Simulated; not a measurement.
Consider the ligand exchange at a Ga–C bond: `C=[C]([GaH2])[GaH][F]` + HCl → `[F][GaH][Cl]` + `C=[CH][GaH2]`.

Calculated with an electronic-structure code (gas phase, PBE0-D4/def2-TZVP geometries, no zero-point term in ΔE). CCSD(T)/CBS adds triple-zeta CCSD(T) − MP2 to the extrapolated MP2 energy (def2 sets, frozen cores). This one scheme is used for every species. DFT in def2-TZVPP. For Ga outer-core shells are correlated without core-valence functions, which leaves a few kJ/mol of doubt a bond. Scalar relativity is left out up to krypton. Each species was taken in one conformer, which may not be the lowest.

`C=[C]([GaH2])[GaH][F]`:

```xyz
10

C    -0.487   -1.360   -0.029
C    -0.009   -0.106    0.031
Ga    1.315    0.294    1.417
Ga   -0.716    1.136   -1.286
F    -1.896    0.367   -2.358
H    -0.161   -2.140    0.662
H    -1.226   -1.675   -0.766
H     1.929    1.732    1.562
H     1.728   -0.888    2.367
H    -0.475    2.641   -1.600
```

HCl:

```xyz
2

Cl   -0.286   -0.540   -0.189
H     0.286    0.540    0.189
```

`[F][GaH][Cl]`:

```xyz
4

F    -0.736    0.838   -1.313
Ga   -0.131   -0.079    0.041
Cl    1.918    0.284    0.457
H    -1.051   -1.043    0.815
```

`C=[CH][GaH2]`:

Cartesian coordinates in Å:
```
C 0.106 -1.379 -0.144
C 0.536 -0.146 -0.412
Ga -0.371 1.405 0.346
H -0.754 -1.559 0.498
H 0.585 -2.269 -0.549
H 1.402 -0.042 -1.063
H -1.609 1.118 1.271
H 0.105 2.872 0.054
```

| species | PBE0-D4 energy (Eh) |
| --- | --- |
| `C=[C]([GaH2])[GaH][F]` | -4028.14370 |
| HCl | -460.66564 |
| `[F][GaH][Cl]` | -2485.15199 |
| `C=[CH][GaH2]` | -2003.70082 |

Q: Work out ΔE.

A: ΔE = (-2485.15199) + (-2003.70082) − (-4028.14370) − (-460.66564) = -0.04347 Eh = -27.3 kcal/mol. CCSD(T)/CBS gives -25.9 kcal/mol.

Q: What do rigid-rotor, harmonic-oscillator terms from PBE0-D4/def2-TZVP frequencies (298.15 K, 1 bar) make of the CCSD(T)/CBS value? (An estimate is asked.)

A: The calculation gave: ΔZPE = +2.6 kcal/mol, ΔH = -24.2 kcal/mol, ΔS = 16 J/(mol·K), ΔG = -25.4 kcal/mol. Modes under 50 cm⁻¹ make the entropy rough.

Largest T1 diagnostic among the species: 0.014.

At CCSD(T), def2-SVP lies −2.6 kcal/mol from the extrapolated value and def2-TZVPP −0.5 kcal/mol. In def2-TZVPP, CCSD(T) changes the Hartree–Fock value by +7.1 kcal/mol (the triples alone add +0.9 kcal/mol) and MP2 changes it by +7.3 kcal/mol.

Wall times of runs on species here (2 to 10 atoms): PBE0-D4/def2-TZVPP single point (4 runs), 0.2 to 6.5 s each on 2 to 4 threads; CCSD(T)/def2-SVP single point (4 runs), 0.1 to 2.7 s each on 2 to 4 threads, plus one NVIDIA H100 GPU for one of the runs; CCSD(T)/def2-TZVPP single point (4 runs), 0.25 to 27 s each on 2 to 4 threads, plus one NVIDIA H100 GPU for one of the runs; PBE0-D4/def2-TZVP vibrational analysis (4 runs), 1.5 to 59 s each on 2 to 4 threads, plus one NVIDIA H100 GPU for one of the runs. They ran on AMD EPYC 7R13 or Arm Neoverse V2 (where recorded). Some hosts and some GPUs were shared, so the times are rough. The program was a development build.
